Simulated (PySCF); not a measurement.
CH3, charge +1, singlet, geometry from GFN2-xTB (a state made from the parent by changing its charge). Base run: MP2/def2-SVP in PySCF.

Here is a job for PySCF.
```python
from pyscf import gto, scf, mp

mol = gto.Mole()
mol.atom = '''
    C     0.000000    0.000000    0.000000
    H    -0.029199    1.102235   -0.007533
    H     0.969176   -0.525803    0.007720
    H    -0.939977   -0.576432   -0.000187
'''
mol.basis = 'def2-svp'
mol.charge = 1
mol.spin = 0
mol.verbose = 4
mol.build()

mf = scf.RHF(mol)
mf.kernel()

pt = mp.MP2(mf)
pt.kernel()
print('E(MP2) = %.10f' % pt.e_tot)
```

Each row names what was changed in the base input (with any setting that the change needs).

```json
[
 {"change": "base", "ΔE vs base (mEh)": "0.000", "MP2 correlation (Eh)": "-0.11017", "basis functions": "29"},
 {"change": "method = ccsd", "ΔE vs base (mEh)": "-22.901", "MP2 correlation (Eh)": "-0.11017", "basis functions": "29"},
 {"change": "method = cisd", "ΔE vs base (mEh)": "-19.259", "MP2 correlation (Eh)": "-", "basis functions": "29"},
 {"change": "frozen = 1", "ΔE vs base (mEh)": "2.706", "MP2 correlation (Eh)": "-0.10746", "basis functions": "29"},
 {"change": "method = ccsd(t)", "ΔE vs base (mEh)": "?", "MP2 correlation (Eh)": "-0.11017", "basis functions": "29"},
 {"change": "density fitting = JK and correlation", "ΔE vs base (mEh)": "0.183", "MP2 correlation (Eh)": "-0.10998", "basis functions": "29"},
 {"change": "frozen = 2", "ΔE vs base (mEh)": "?", "MP2 correlation (Eh)": "?", "basis functions": "29"},
 {"change": "cart = on", "ΔE vs base (mEh)": "-7.631", "MP2 correlation (Eh)": "-0.11492", "basis functions": "30"}
]
```

### Question
What belongs in the gaps?

### Answer

- method = ccsd(t), ΔE vs base (mEh): -24.871
- frozen = 2, ΔE vs base (mEh): 53.608
- frozen = 2, MP2 correlation (Eh): -0.05656
